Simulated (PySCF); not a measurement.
Finite-field polarisability of Pb²⁺ (lead, charge +2)

[Xe] 4f14 5d10 6s2, closed-shell 1S. Calculation: PySCF 2.14, in aug-cc-pVTZ-PP with ECP60MDF; scalar relativity through the core potential. Frozen: 5s2 5p6 5d10. Energy changes in a uniform field (μhartree):

```tsv
axis	F (au)	HF	MP2	CCSD	CCSD(T)
x	0.0036	-100.828	-99.070	-98.075	-98.075
x	0.0072	-403.347	-396.316	-392.340	-392.340
```

(1) Derive α along x at CCSD(T) from the two fields.

(2) And the mean polarisability at each level?

## Answers

(1) With ΔE = −αF²/2 − γF⁴/24, α = −(16 ΔE(F) − ΔE(2F))/(6F²) = 15.13 bohr³.

(2) HF 15.56, MP2 15.29, CCSD 15.13, CCSD(T) 15.13 bohr³.
